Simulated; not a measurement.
Reactions of CH5Cl2NSi (`N[SiH2]C(Cl)Cl`).

Program: an electronic-structure code. Geometries: PBE0-D4/def2-TZVP. ΔE: electronic, gas phase. CBS: MP2 limit from def2 TZ/QZ plus the TZ coupled-cluster correction, frozen cores. This one scheme is used for every species, atoms too. Functionals use def2-TZVPP. B3LYP here is the variant with VWN-RPA as its local correlation; programs differ in this. No spin–orbit coupling; open shells (•) take unrestricted orbitals. Spin–orbit coupling would lower the free atoms: a little for C, Cl, Si. def2 core potentials past Kr. For Te outer-core shells are correlated without core-valence functions, so the limit isn't a true one: a few kJ/mol of doubt a bond, and 10 to 20 or more in all where bonds break to atoms. One conformer a species, not always the lowest.

```tsv
reaction	CCSD(T)/CBS(def2) (eV)
`N[SiH2]C(Cl)Cl` + H₂ → `[SiH3]C(Cl)Cl` + NH₃	0.39
`N[SiH2]C(Cl)Cl` → `N[SiH](Cl)CCl`	-1.89
`N[SiH2]C(Cl)Cl` + `N[SiH](N)Cl` → `N[SiH2]N[SiH](N)Cl` + `ClCCl`	-0.74
`N[SiH2]C(Cl)Cl` + `N[SiH](O)F` → `N[SiH2]O[SiH](N)F` + `ClCCl`	-1.28
`N[SiH2]C(Cl)Cl` → C• + 2 Cl• + 5 H• + N• + Si•	33.72
`N[SiH2]C(Cl)Cl` + H₂ → `N[SiH2]CCl` + HCl	-0.90
`N[SiH2]C(Cl)Cl` + `C[SiH2]C(O)F` → `N[SiH2]C(O)F` + `C[SiH2]C(Cl)Cl`	?
`N[SiH2]C(Cl)Cl` → `ClCCl` + `N[SiH]`	?
`N[SiH2]C(Cl)Cl` + `CBCl` → `N[SiH2]CBCl` + `ClCCl`	?
`N[SiH2]C(Cl)Cl` + `B[TeH]` → `B[Te][SiH2]N` + `ClCCl`	-0.59
```

Fill in the missing values. (Best estimate.)

The calculation gave: `N[SiH2]C(Cl)Cl` + `C[SiH2]C(O)F` → `N[SiH2]C(O)F` + `C[SiH2]C(Cl)Cl`: -0.02 eV; `N[SiH2]C(Cl)Cl` → `ClCCl` + `N[SiH]`: +1.66 eV; `N[SiH2]C(Cl)Cl` + `CBCl` → `N[SiH2]CBCl` + `ClCCl`: -0.11 eV.

Largest T1 diagnostic: 0.015, for `B[TeH]`.

Wall-clock times of runs on species here (2 to 14 atoms): PBE0-D4/def2-TZVPP single point (20 runs), 0.05 to 5.5 s each on 2 to 4 threads, plus one NVIDIA H100 GPU for 2 of the runs; PBE0-D4/def2-TZVP vibrational analysis (13 runs), 0.15 s to 2.5 min each on 2 to 4 threads. They ran on various AMD EPYC, Arm Neoverse and Intel Xeon processors (where recorded). Some hosts and some GPUs were shared, so the times are rough. The program was a development build.
